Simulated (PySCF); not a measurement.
Static polarisabilities and like-pair C6 coefficients by linear response at CAM-B3LYP/def2-SVPD (PySCF, frozen core in the response, non-relativistic, gas phase), PBE0-D3(BJ)/def2-SVP geometries, one conformer each; atomic units unless stated. Spin–orbit coupling is left out although an atom past zinc is present.

| species | electrons | α |
| --- | --- | --- |
| `[C@H]12C[C@@H]2[C@H](F)C1` | 46 | 54.5 |
| `C/C=C1\C[C@H]1F` | 46 | 62.4 |
| `[GeH3][C]1=CC=CS1` | 78 | 94.2 |
| `N#CC([SiH3])([SiH3])[SiH3]` | 70 | 107.5 |
| `C([Si@@H]1O[SiH2]CC1)#C` | 68 | 94.7 |
| `C#C/C(F)=C(\C#C)C(=C)C` | 70 | 115.8 |

Estimate each like-pair C6, largest first.

| species | C6 | ω̄ = 4·C6/(3α²) (eV) |
| --- | --- | --- |
| `C#C/C(F)=C(\C#C)C(=C)C` | 4420 | 12.0 |
| `N#CC([SiH3])([SiH3])[SiH3]` | 4090 | 12.8 |
| `C([Si@@H]1O[SiH2]CC1)#C` | 3374 | 13.6 |
| `[GeH3][C]1=CC=CS1` | 3095 | 12.7 |
| `C/C=C1\C[C@H]1F` | 1597 | 14.9 |
| `[C@H]12C[C@@H]2[C@H](F)C1` | 1383 | 16.9 |

The order is that of α. London's effective excitation energy ω̄ runs from 12.0 to 16.9 eV here.

Time and hardware: 6 timed runs behind this (TDDFT CAM-B3LYP/def2-SVPD; inputs of 12 to 17 atoms) took 18 s to 9.7 min of wall time each (median 81 s), on one thread of various Arm Neoverse and Intel Xeon processors (where recorded). Some hosts were shared with other jobs.
